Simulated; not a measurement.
## Ligand exchange: C2HCl2In + C4H5N → C2H2ClIn + C4H4ClN

Species: C2HCl2In `C#[C][In]([Cl])[Cl]`, singlet; C4H5N (pyrrole) `c1cc[nH]c1`, singlet; C2H2ClIn `C#[C][InH][Cl]`, singlet; C4H4ClN `Clc1ccc[nH]1`, singlet. The partners trade Cl for H: In–Cl and C–H bonds give way to In–H and C–Cl.

Shapes, held fixed at every level: PBE0-D4/def2-TZVP. Programs: an electronic-structure code. The zero-point and thermal change to 298 K, harmonic and unscaled (PBE0-D4/def2-TZVP), is -11.8 kJ/mol.

(1) Estimate ΔH(298 K) of this reaction.

Results:

(1) The highest level, CCSD(T)/def2-TZVPP, gives ΔH(298 K) = +159.6 kJ/mol; the levels span +145.6 to +186.1. The column of differences is taken from that level and isn't an error. No measured value is set beside it here. For atoms past krypton def2 sets carry core potentials with scalar relativity. Outer-core shells of In are correlated in most correlated rows, in sets that cover them unevenly. Core time is wall time times threads, on shared x86 and Arm servers, and rough.

| level | kind | ΔH(298 K) (kJ/mol) | less CCSD(T)/def2-TZVPP | core time (sum over the molecules) |
| --- | --- | --- | --- | --- |
| HF/def2-SVP | Hartree–Fock | +186.1 | +26.5 | – |
| PBE-D4/def2-TZVPP | GGA | +145.6 | -14.0 | 29 s |
| r2SCAN-D4/def2-TZVPP | meta-GGA | +155.7 | -3.9 | 57 s |
| B3LYP-D4/def2-TZVPP | global hybrid | +155.7 | -3.9 | 53 s |
| r2SCAN0-D4/def2-TZVPP | global hybrid | +159.5 | -0.1 | 59 s |
| B2PLYP/def2-TZVPP | double hybrid | +161.2 | +1.6 | 67 s |
| MP2/def2-TZVPP | perturbation theory | +160.3 | +0.7 | – |
| CCSD(T)/def2-TZVPP | coupled cluster or CI | +159.6 | 0.0 | 20 min |

Time and hardware: 32 timed runs behind this (inputs of 6 to 10 atoms) took 1.9 s to 3.1 min of wall time each (median 4.7 s), on 2 to 4 threads of AMD EPYC 7R13 or Arm Neoverse V2 (where recorded), plus one NVIDIA H100 GPU for one of the runs. For example: PBE-D4/def2-TZVPP single point (4 runs), 1.9 to 3 s each on 2 to 4 threads; PBE0-D4/def2-TZVP vibrational analysis (4 runs), 87 s to 2.9 min each on 2 to 4 threads. Each time covers all that its run computed. Some hosts and some GPUs were shared, and the program was a development build.
